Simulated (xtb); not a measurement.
C3H7Si, charge +1, singlet, from a rough starting geometry (a state made from the parent by changing its charge); xtb 6.7.1 with GFN2-xTB.

Input for xtb:
```
$ xtb mol.xyz --gfn 2 --chrg 1 --opt vtight --json

# file mol.xyz
11

C      0.06315836    -0.89037848     0.39071729
C      1.16631621     0.14092360     0.06823447
Si    -0.09948462     1.39712957    -0.53172218
C     -1.17575164    -0.09234019    -0.10853263
H     -0.03533352    -1.10617831     1.39641704
H      0.22805490    -1.79277208    -0.12999491
H      1.92400322    -0.20446274    -0.63517522
H      1.78832654     0.48918511     0.94597453
H     -0.31456266     2.72006081    -1.10071627
H     -1.92222445     0.01386514     0.71510636
H     -1.73667395    -0.58389534    -0.91267307
```

Q: What does xtb print? Leave out banner, timings and long lists.

A: 
```
   ID    Z sym.   atoms
    1    6 C      1, 2, 4
    2   14 Si     3
    3    1 H      5-11

           -------------------------------------------------
          |                Calculation Setup                |
           -------------------------------------------------

molecular fragmentation (1/2 indicates fragments):
11111211211
# atoms in fragment 1/2:     9     2
 fragment masses (1/2) :       69.16        2.02
CMA distance (Bohr)    :   0.919
constraining FC (au)   :  0.0500

           -------------------------------------------------
          |                 G F N 2 - x T B                 |
           -------------------------------------------------

          ...................................................
          :                      SETUP                      :
          :.................................................:
          :  # basis functions                  29          :
          :  # atomic orbitals                  28          :
          :  # shells                           16          :
          :  # electrons                        22          :
          :  max. iterations                   250          :
          :  Hamiltonian                  GFN2-xTB          :
          :  restarted?                      false          :
          :  GBSA solvation                  false          :
          :  PC potential                    false          :
          :  electronic temp.          300.0000000     K    :
          :  accuracy                    1.0000000          :
          :  -> integral cutoff          0.2500000E+02      :
          :  -> integral neglect         0.1000000E-07      :
          :  -> SCF convergence          0.1000000E-05 Eh   :
          :  -> wf. convergence          0.1000000E-03 e    :
          :  Broyden damping             0.4000000          :
          :  net charge                          1          :
          :  unpaired electrons                  0          :
          ...................................................

 iter      E             dE          RMSdq      gap      omega  full diag
   1    -11.2682874 -0.112683E+02  0.691E+00    4.53       0.0  T
   2    -11.3757949 -0.107507E+00  0.744E+00    2.49       1.0  T
   3    -11.4025534 -0.267585E-01  0.584E+00    2.85       1.0  T
   4    -11.3552166  0.473368E-01  0.243E+00    2.09       1.0  T
   5    -11.4071240 -0.519074E-01  0.833E-01    3.24       1.0  T
   6    -11.4084200 -0.129598E-02  0.279E-01    3.16       1.0  T
   7    -11.4081407  0.279263E-03  0.252E-01    3.22       1.0  T
   8    -11.4083403 -0.199573E-03  0.156E-01    3.20       1.0  T
   9    -11.4085381 -0.197870E-03  0.336E-02    3.13       1.0  T
  10    -11.4085408 -0.262726E-05  0.110E-02    3.14       2.7  T
  11    -11.4085415 -0.735428E-06  0.365E-03    3.14       8.3  T
  12    -11.4085415 -0.234213E-07  0.218E-03    3.14      13.8  T
  13    -11.4085415 -0.832392E-09  0.208E-03    3.14      14.5  T
  14    -11.4085415 -0.178171E-07  0.857E-04    3.14      35.2  T
  15    -11.4085415 -0.352483E-08  0.210E-04    3.14     143.3  T

   *** convergence criteria satisfied after 15 iterations ***

         :::::::::::::::::::::::::::::::::::::::::::::::::::::
         ::                     SUMMARY                     ::
         :::::::::::::::::::::::::::::::::::::::::::::::::::::
         :: total energy             -11.241463894732 Eh    ::
         :: gradient norm              0.077375874512 Eh/a0 ::
         :: HOMO-LUMO gap              3.138812353994 eV    ::
         ::.................................................::
         :: SCC energy               -11.408537367538 Eh    ::
         :: -> isotropic ES            0.110576989744 Eh    ::
         :: -> anisotropic ES         -0.015312692203 Eh    ::
         :: -> anisotropic XC         -0.000345374599 Eh    ::
         :: -> dispersion             -0.004953725221 Eh    ::
         :: repulsion energy           0.167073472806 Eh    ::
[...]
 * total energy  :   -11.2464287 Eh     change       -0.4964822E-02 Eh
 * total energy  :   -11.2468621 Eh     change       -0.4333783E-03 Eh
 * total energy  :   -11.2470378 Eh     change       -0.1756760E-03 Eh
 * total energy  :   -11.2470553 Eh     change       -0.1756286E-04 Eh
 * total energy  :   -11.2470590 Eh     change       -0.3683594E-05 Eh
 * total energy  :   -11.2470596 Eh     change       -0.5834951E-06 Eh
 * total energy  :   -11.2470599 Eh     change       -0.3209909E-06 Eh
 * total energy  :   -11.2470604 Eh     change       -0.4660985E-06 Eh
 * total energy  :   -11.2470609 Eh     change       -0.5117404E-06 Eh
 * total energy  :   -11.2470613 Eh     change       -0.4162998E-06 Eh
 * total energy  :   -11.2470615 Eh     change       -0.1801369E-06 Eh
 * total energy  :   -11.2470616 Eh     change       -0.6797763E-07 Eh
   *** GEOMETRY OPTIMIZATION CONVERGED AFTER 13 ITERATIONS ***
         :: total energy             -11.247061564599 Eh    ::
[...]
        12                         -0.4854255             -13.2091 (LUMO)
        13                         -0.4293241             -11.6825
        14                         -0.3903619             -10.6223
        15                         -0.3141129              -8.5474
        16                         -0.2834527              -7.7131
        17                         -0.2750253              -7.4838
        18                         -0.1142159              -3.1080
        19                         -0.1116686              -3.0387
        20                         -0.0281080              -0.7649
        21                          0.0082183               0.2236
        22                          0.0246959               0.6720
       ...                                ...                  ...
        28                          0.6633106              18.0496
      -------------------------------------------------------------
                  HL-Gap            0.1149434 Eh            3.1278 eV
             Fermi-level           -0.5428972 Eh          -14.7730 eV

     #   Z          covCN         q      C6AA      α(0)
     1   6 C        4.115    -0.078    21.902     6.647
     2   6 C        3.711    -0.147    23.483     6.925
     3  14 Si       2.993     0.615   163.606    27.909
     4   6 C        3.711    -0.147    23.483     6.925
     5   1 H        0.925     0.098     1.803     2.100
     6   1 H        0.925     0.098     1.802     2.099
     7   1 H        0.925     0.118     1.631     1.997
     8   1 H        0.925     0.118     1.632     1.998
     9   1 H        0.921     0.090     1.879     2.144
    10   1 H        0.925     0.118     1.632     1.998
    11   1 H        0.925     0.118     1.631     1.997

 Mol. C6AA /au·bohr⁶  :       1282.143356
 Mol. C8AA /au·bohr⁸  :      45721.455550
 Mol. α(0) /au        :         62.739632

Wiberg/Mayer (AO) data.
largest (>0.10) Wiberg bond orders for each atom

 ---------------------------------------------------------------------------
     #   Z sym  total        # sym  WBO       # sym  WBO       # sym  WBO
 ---------------------------------------------------------------------------
     1   6 C    3.974 --     4 C    0.980     2 C    0.980     6 H    0.974
                             5 H    0.974
     2   6 C    3.986 --     3 Si   1.022     1 C    0.980     8 H    0.942
                             7 H    0.942
     3  14 Si   3.138 --     2 C    1.022     4 C    1.022     9 H    0.869
     4   6 C    3.986 --     3 Si   1.022     1 C    0.980    10 H    0.942
                            11 H    0.942
     5   1 H    0.990 --     1 C    0.974
     6   1 H    0.990 --     1 C    0.974
     7   1 H    0.986 --     2 C    0.942
     8   1 H    0.986 --     2 C    0.942
     9   1 H    0.992 --     3 Si   0.869
    10   1 H    0.986 --     4 C    0.942
    11   1 H    0.986 --     4 C    0.942
 ---------------------------------------------------------------------------

Topologies differ in total number of bonds
Writing topology from bond orders to xtbtopo.mol

molecular dipole:
                 x           y           z       tot (Debye)
 q only:       -0.159       1.586      -0.634
   full:       -0.190       1.946      -0.783       5.354
molecular quadrupole (traceless):
                xx          xy          yy          xz          yz          zz
 q only:       -1.298      -0.469       4.628       0.608      -3.852      -3.330
  q+dip:       -3.057      -0.845       6.581       0.624      -4.908      -3.524
   full:       -3.278      -0.813       5.242       0.334      -3.503      -1.964

optimized geometry written to: xtbopt.xyz

           -------------------------------------------------
          | TOTAL ENERGY              -11.247061564599 Eh   |
          | GRADIENT NORM               0.000032358778 Eh/α |
          | HOMO-LUMO GAP               3.127770021677 eV   |
           -------------------------------------------------
```
